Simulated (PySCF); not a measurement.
H₄AsB, singlet, geometry from GFN2-xTB.

Input for PySCF:
```python
from pyscf import gto, scf, dft, solvent

mol = gto.M(
    atom='''
B    -1.61226674   -0.20887764   -0.01671269
As    0.34462341    0.05683274   -0.05096155
H     0.69371106   -1.17899972    0.72112720
H     0.41958021    0.89977412    1.18560482
H    -2.34025481    0.69463087    0.14614243
H    -2.08427548   -1.24649740   -0.28757990
''',
    basis='6-31g*',
    verbose=3,
)

mf = dft.RKS(mol)
mf.xc = 'pbe0'
mf = mf.PCM()
mf.with_solvent.method = 'IEF-PCM'
mf.with_solvent.eps = 8.93
mf.kernel()
```

**Question.** What does this run give for the Mulliken (on the basis functions themselves) charges in atom order, nuclear repulsion energy, number of basis functions, dipole moment, total energy?

**Answer.** 
The Mulliken (on the basis functions themselves) charges in atom order comes out as B1 0.00, As2 -0.23, H3 0.09, H4 0.09, H5 0.02, H6 0.02 and the nuclear repulsion energy comes out as 87.8454 Eh. The number of basis functions comes out as 54 and the dipole moment is 0.84 D. The total energy comes out as -2262.483535 Ha.
